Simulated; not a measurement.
Ra46+, configuration [Kr] 4d6. Method: scalar-relativistic Kohn-Sham, exchange-only LDA, spin-polarised, spherical densities, point nucleus; open shells are filled with parallel spins first (spin-orbit coupling, left out, can overturn this in heavy ions); computed with a radial shooting solver on a logarithmic mesh with Libxc functionals.

Unscreened Slater integrals over Kohn-Sham orbitals (eV). They are taken over the spin-up orbitals. Empty in this configuration: 5s.

integral    value
F0(4d,4d)  73.497
F2(4d,4d)  37.387
F4(4d,4d)  25.487
F0(4d,4p)  73.228
F2(4d,4p)  37.416
G1(4d,4p)  46.407
G3(4d,4p)  29.781
F0(4d,4s)  74.836
G2(4d,4s)  37.261
F0(4d,5s)  52.123
G2(4d,5s)  6.0509
F0(4p,4p)  73.183
F2(4p,4p)  38.017
F0(4p,4s)  74.737
G1(4p,4s)  50.171
F0(4p,5s)  52.078
G1(4p,5s)  5.4469
F0(4s,4s)  76.470
F0(4s,5s)  52.589
G0(4s,5s)  4.0168
F0(5s,5s)  44.070

Derived for the open shells (J is the average intra-shell exchange parameter used in DFT+U). 4d: Racah B = F2/49 - 5 F4/441 = 0.4740 eV, C = 35 F4/441 = 2.023 eV, C/B = 4.27, F4/F2 = 0.682, J = (F2 + F4)/14 = 4.491 eV.

The calculation behind this took 0.26 s (wall time) on one thread (processor not recorded).
